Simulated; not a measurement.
`CCO[SiH2]C` + `FCCl` → `C[SiH2]C(F)Cl` + ethanol  (formal exchange of groups at the Si–O bond)

Computed with an electronic-structure code on PBE0-D4/def2-TZVP structures; ΔE is electronic, products minus reactants. CCSD(T)/CBS is the MP2 limit (def2-TZVPP, def2-QZVPP) plus CCSD(T) − MP2 in def2-TZVPP, frozen cores. This one scheme is used for every species. DFT in def2-TZVPP. B3LYP here is the variant with VWN-RPA as its local correlation; programs differ in this. Each species was taken in one conformer, which may not be the lowest.

```tsv
level	ΔE (kcal/mol)	difference from CCSD(T)/CBS
PBE-D4	23.2	-3.2
B3LYP-D4	26.6	0.2
ωB97M-V	26.0	-0.4
B2PLYP	27.7	1.3
PBE	23.6	-2.8
MP2/def2-TZVPP	27.5	1.1
CCSD(T)/def2-TZVPP	26.8	0.4
SCS-MP2/def2-QZVPP	28.1	1.7
HF/CBS(def2)	32.4	6.0
CCSD/CBS(def2)	27.2	0.8
CCSD(T)/CBS	26.4	0
```

Largest T1 diagnostic among the species: 0.011.

In def2-TZVPP, CCSD(T) changes the Hartree–Fock value by −5.1 kcal/mol (the triples alone add −0.8 kcal/mol) and MP2 changes it by −4.4 kcal/mol. From PBE to PBE0 (25 % exact exchange), in def2-TZVPP and without D4, ΔE moves by +1.6 kcal/mol.

CCSD(T)/CBS has its own doubt, a few kJ/mol and more with outer-core shells, so smaller differences from it don't rank the levels.

Wall-clock times of runs on species here (5 to 15 atoms): PBE-D4/def2-TZVPP single point (4 runs), 0.7 to 2.7 s each; CCSD(T)/def2-TZVPP single point (4 runs), 2.4 s to 9.2 min each. They ran on 2 to 4 threads of AMD EPYC 7B13 or Arm Neoverse V2 (where recorded). Some hosts were shared with other jobs. The program was a development build.
